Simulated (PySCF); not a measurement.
One of the candidates below gave these computed data.

All candidates are C4H12OSi2.

| technique | computed result |
| --- | --- |
| Polarisability | 96.9 au [wB97X-D/def2-SVPD] |
| Rotational structure | rotational constants A, B, C: 4.210, 0.899, 0.833 GHz [GFN2-xTB] |
| Dipole | 0.24 D [wB97X-D/def2-SVPD] |
| UV, first state | lowest singlet excitation: 7.17 eV (173 nm, f = 0.001) [TDDFT wB97X-D/def2-SVPD] |
| Triplet | lowest triplet excitation (Tamm–Dancoff): 6.95 eV [TDA wB97X-D/def2-SVPD] |
| UV, strongest line | among the 8 lowest singlet transitions: S8 at 8.49 eV (146 nm, f = 0.105) [TDDFT wB97X-D/def2-SVPD] |

Electronic properties: PySCF, gas phase, density fitting. Levels stand in brackets. One conformer (not necessarily the lowest) at the GFN2-xTB geometry, without solvent, vibrations or thermal averaging.

Question: Which candidate is it?
A. `[SiH3]C[C@H]1CC[SiH2]O1`
B. `[SiH3]O[SiH]1CCCC1`
C. `CCO[SiH]1C[SiH2]C1`
D. `CC(C)(C=O)[SiH2][SiH3]`

Answer: B. It is `[SiH3]O[SiH]1CCCC1`. Numbering: `[SiH3:1][O:2][SiH:3]1[CH2:4][CH2:5][CH2:6][CH2:7]1`. Its formula, C4H12OSi2, gives 1 degree of unsaturation: 1 ring and 0 π bonds in the structure found. The optimised geometry has point group C1 and is an asymmetric top.

The others, at the same levels:
- `CC(C)(C=O)[SiH2][SiH3]` fails: its computed lowest singlet excitation is 4.23 eV (293 nm, f = 0.002) (against 7.17 eV), lowest triplet excitation (Tamm–Dancoff) is 3.72 eV (against 6.95 eV) and strongest line among the 8 lowest singlet transitions is S2 at 6.07 eV (204 nm, f = 0.041) (against S8 at 8.49 eV).
- `[SiH3]C[C@H]1CC[SiH2]O1` fails: its computed static isotropic polarisability is 99.1 au (against 96.9 au), rotational constant A is 3.533 GHz (against 4.210 GHz) and smallest rotational constant is 0.915 GHz (against 0.833 GHz).
- `CCO[SiH]1C[SiH2]C1` fails: its computed lowest singlet excitation is 6.77 eV (183 nm, f = 0.010) (against 7.17 eV), lowest triplet excitation (Tamm–Dancoff) is 6.55 eV (against 6.95 eV) and strongest line among the 8 lowest singlet transitions is S6 at 7.66 eV (162 nm, f = 0.134) (against S8 at 8.49 eV).

Each candidate is one conformer, not necessarily the lowest. The conformers computed, where there is a choice (atom-mapped SMILES and torsion angles):
- `[CH3:1][C:2]([CH3:3])([CH:4]=[O:5])[SiH2:6][SiH3:7]`: C1–C2–C4–O5 -56°, C1–C2–Si6–Si7 68°
- `[CH3:1][CH2:2][O:3][SiH:4]1[CH2:5][SiH2:6][CH2:7]1`: C1–C2–O3–Si4 -178°, C2–O3–Si4–C5 -76°

The conformers of `[SiH3]O[SiH]1CCCC1` and `[SiH3]C[C@H]1CC[SiH2]O1` aren't listed.

Timing: 4 timed runs behind this (TDDFT wB97X-D/def2-SVPD; inputs of 19 atoms) needed 35 s to 2.8 min of wall time each, on one thread of Intel Xeon at 2.5 GHz (where recorded). Some hosts were shared with other jobs.
